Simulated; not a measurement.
Polarisabilities and homonuclear dispersion coefficients (atomic units). Code: a radial shooting solver on a logarithmic mesh with Libxc functionals. Model: scalar-relativistic Kohn-Sham, LDA (Slater exchange, Perdew-Wang correlation), spin-polarised, spherical densities, finite nucleus; open shells are filled with parallel spins first (spin-orbit coupling, left out, can overturn this in heavy ions); Fermi nuclear charge, rms radius of each element as measured or else 0.836 A^(1/3) + 0.57 fm. Response by self-consistent Sternheimer equations with the Hartree and adiabatic LDA kernel, the relativistic mass of each level held fixed and spin-orbit coupling left out. For heavy and open-shell atoms this level of theory can miss by tens of per cent. "Uncoupled" leaves out the induced potential. Quadrupole and octupole values are given only where no p, d or f shell is open.

| species | configuration | alpha1 (bohr^3) | alpha1, uncoupled | C6 | recommended alpha1 |
|---|---|---|---|---|---|
| Te+ | [Kr] 4d10 5s2 5p3 | 22.23 | 36.08 | 188.3 | - |
| Pa | [Rn] 5f2 6d1 7s2 | 153.7 | 380.7 | 2625 | 154 +/- 20 |
| Es | [Rn] 5f11 7s2 | 113.6 | 205.5 | 1597 | 118 +/- 20 |

Recommended values: Schwerdtfeger and Nagle, table of static dipole polarisabilities (2023 update), measured or computed.

Time and hardware: 3 timed runs behind this needed 2.7 to 4.8 s of wall time each, on one thread (processor not recorded).
